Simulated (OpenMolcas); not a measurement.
Pa4+ with 8 ligands (chloride) in square antiprismatic coordination (D4d) at 2.77 Å, a polar angle of 63.6° against the regular 57.3°. A charge of +0.5 e stands 3.2 Å behind each ligand. Ligand basis ANO-RCC-VDZP.
```
Pa    0.0000    0.0000    0.0000
Cl    2.2923    0.9495    1.2315
Cl   -0.9495    2.2923    1.2315
Cl   -2.2923   -0.9495    1.2315
Cl    0.9495   -2.2923    1.2315
Cl    2.2923   -0.9495   -1.2315
Cl    0.9495    2.2923   -1.2315
Cl   -2.2923    0.9495   -1.2315
Cl   -0.9495   -2.2923   -1.2315
```

| Property | Result |
| --- | --- |
| Program | OpenMolcas 26.06 |
| Method | SS-CASPT2, IPEA 0.25 Eh, imaginary shift 0.1 Eh (closed shells correlated: 6s 6p and the ligand valence shells) |
| Basis | ANO-RCC-VDZP [8s7p5d3f1g] |
| Scalar Hamiltonian | DKH2, point nucleus |
| Active space | 1 electron in 7 orbitals (5f) |
| State averaging | 2S+1 = 2 odd, 7 roots |
| Spin-orbit coupling | state interaction with AMFI integrals over the reference wave functions |

What is the spin-free ground state?

A state of multiplicity 2, 2-fold in its orbital part, 100 % from free-ion F terms; it has the highest spin that f1 allows.

Where is the first state of the same spin?

A 1-fold state lies at 1020 cm-1 above the ground state.

What are the lowest two levels with spin-orbit coupling?

A 2-fold level with g = 0.68, 2.51, 2.51, then a 2-fold level 890 cm-1 above it. Their leading multiplicities are 2 (100 %) and 2 (100 %).

What is χT at 300 K, and how does it compare with the textbook value?

Hund's rules give f1 the level 2F5/2 with g = 0.857, so an isolated free-ion multiplet has χT = g² J(J+1) / 8 = 0.804 cm3 K/mol. The computed 0.544 at 300 K differs by -32 %, through the field's splitting, the mixing of terms and any other multiplet in reach.

Over all roots computed the reference weight is 0.61; a low but even weight reflects the number of correlated electrons. Splittings of an f shell from a small cluster at a set distance can be off by tens of per cent, mostly too small. No measured value stands beside these numbers; the geometry is a model, was not optimised and need not be the one that this ion takes.

Cost: the OpenMolcas run behind this (9 atoms in its input) took 6.6 min on one thread of Arm Neoverse V1. The command was `OMP_NUM_THREADS=1 MOLCAS_MEM=2457 MOLCAS_PROJECT=a pymolcas a.inp > a.log`. The host was shared, so the time is rough.
